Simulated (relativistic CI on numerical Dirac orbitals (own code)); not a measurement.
Calculated at this level of theory: Dirac-Coulomb-Breit CI, KLI orbitals optimised for each configuration, QED by a radiative potential, unscaled Slater integrals (own radial code, finite nucleus).

Configuration list (outside the closed core 1s2): 2s2 2p4, 2s 2p5, 2p6, 2s2 2p3 3s, 2s2 2p3 3p, 2s2 2p3 3d, 2p5 3s, 2p5 3p, 2s 2p4 3s, 2p5 3d, 2s 2p4 3p, 2s2 2p3 4s, 2s 2p4 3d, 2s2 2p3 4p, 2s2 2p3 4d, 2s2 2p3 4f, 2s2 2p2 3s2, 2s2 2p2 3s 3p, 2s2 2p3 5s, 2s2 2p2 3s 3d, 2s2 2p3 5p, 2s2 2p2 3p2, 2s2 2p3 5d, 2s2 2p3 5f, 2s2 2p3 5g, 2s2 2p2 3p 3d, 2s 2p3 3s2, 2s2 2p2 3d2, 2s 2p4 4s, 2s 2p4 4p, 2s 2p4 4d, 2s 2p3 3s 3p, 2s 2p4 4f, 2s 2p3 3s 3d, 2s 2p3 3p2, 2s 2p3 3p 3d. Levels of other configurations are missing.

At this charge energies of transitions that change n are usually good to better than 1 %, and those within a shell (Δn = 0) to a few per cent.

Outline of the computed level scheme of Db XCVIII. Lowest level of each configuration: 2s2 2p4 3P_2 at 0.0 eV; 2s 2p5 3P°_2 at 8500.5 eV; 2s2 2p3 3s 3P°_2 at 16874.4 eV; 2s2 2p3 3p 3D_2 at 17091.7 eV; 2p6 1S_0 at 17214.2 eV; 2s2 2p3 3d 3D°_2 at 19525.2 eV; 2s2 2p3 4s 3P°_2 at 25173.2 eV; 2s2 2p3 4p 3D_2 at 25259.9 eV; 2s 2p4 3s 5P_3 at 25272.0 eV.

Some strong electric-dipole decays among the lowest 45 levels: 2s2 2p3 3d 3D°_3 → 2s2 2p4 3P_2 (1.0e+16 s⁻¹); 2s2 2p3 3d 1P°_1 → 2s2 2p4 1S_0 (6.2e+15 s⁻¹); 2s2 2p3 3d 3D°_2 → 2s2 2p4 3P_2 (4.4e+15 s⁻¹); 2p6 1S_0 → 2s 2p5 1P°_1 (1.7e+15 s⁻¹); 2s2 2p3 3s 1D°_2 → 2s2 2p4 1D_2 (1.3e+15 s⁻¹); 2s 2p4 3s 3P_2 → 2s 2p5 3P°_2 (1.3e+15 s⁻¹); 2s2 2p3 3s 3S°_1 → 2s2 2p4 3P_1 (1.3e+15 s⁻¹); 2s2 2p3 3s 1P°_1 → 2s2 2p4 3P_2 (1.3e+15 s⁻¹).

LS names give the leading component of a level, which can be under half, so a name can repeat, a term be missing and a line seem to break the LS rules.

Timing: the calculation behind this took 4.9 s (wall time) on one thread (processor not recorded).
